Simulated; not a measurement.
```yaml
crystal:
  periodic: [false, false, false]
  atoms:
    - {symbol: La, position_ang: [0.000334, -0.012829, 0.669375]}
    - {symbol: N, position_ang: [2.292451, 0.008437, 0.088790]}
    - {symbol: Si, position_ang: [3.037576, 0.121652, 1.495619]}
    - {symbol: Si, position_ang: [2.819890, -0.153220, -1.597614]}
    - {symbol: H, position_ang: [3.933305, -1.038024, 2.003986]}
    - {symbol: H, position_ang: [1.885245, 0.191959, 2.516425]}
    - {symbol: H, position_ang: [3.845225, 1.408583, 1.856972]}
    - {symbol: H, position_ang: [3.587468, 1.036568, -2.025844]}
    - {symbol: H, position_ang: [1.653980, -0.371857, -2.478265]}
    - {symbol: H, position_ang: [3.730282, -1.407468, -1.816561]}
    - {symbol: N, position_ang: [-1.116553, 1.898188, -0.046387]}
    - {symbol: Si, position_ang: [-1.592286, 2.673805, 1.447954]}
    - {symbol: Si, position_ang: [-1.257043, 2.553170, -1.662058]}
    - {symbol: H, position_ang: [-1.018612, 3.942767, 1.902284]}
    - {symbol: H, position_ang: [-1.158995, 1.715748, 2.475585]}
    - {symbol: H, position_ang: [-3.142684, 2.776175, 1.759504]}
    - {symbol: H, position_ang: [-2.682517, 2.684869, -2.131974]}
    - {symbol: H, position_ang: [-0.542712, 1.552467, -2.519636]}
    - {symbol: H, position_ang: [-0.565071, 3.831312, -1.944576]}
    - {symbol: N, position_ang: [-1.168778, -2.046486, 0.054351]}
    - {symbol: Si, position_ang: [-1.519258, -2.431471, -1.634718]}
    - {symbol: Si, position_ang: [-1.529020, -2.747046, 1.572146]}
    - {symbol: H, position_ang: [-0.858414, -3.698342, -2.038394]}
    - {symbol: H, position_ang: [-1.033771, -1.303871, -2.496037]}
    - {symbol: H, position_ang: [-2.967999, -2.550165, -1.853997]}
    - {symbol: H, position_ang: [-2.969664, -2.816636, 1.911934]}
    - {symbol: H, position_ang: [-0.907995, -1.710844, 2.533298]}
    - {symbol: H, position_ang: [-0.850567, -4.012506, 1.840980]}
basis:
  gaussian: {orbitals: def2-mTZVPP}
magnetization: {spin_polarized: true, initial_magnetization: 0}
hamiltonian: {xc: {name: CAM-B3LYP}, dispersion: d3bjatm}
scf: {lower_state_search: full}
```

```sh
$ dft run in.yaml --threads 4 --pin off --events-out ev --progress --plain --max-ram 6963MiB
```

(1) Does this run fit into the memory that it is given?

Answers

(1) No. It has 357 basis functions, and the program plans for 8 GiB where 7 GiB are given.

Timing: the run behind this (28 atoms in its input) lasted 10 s of wall time on 4 threads of Arm Neoverse V1. The host was shared with other jobs. The program was a development build.
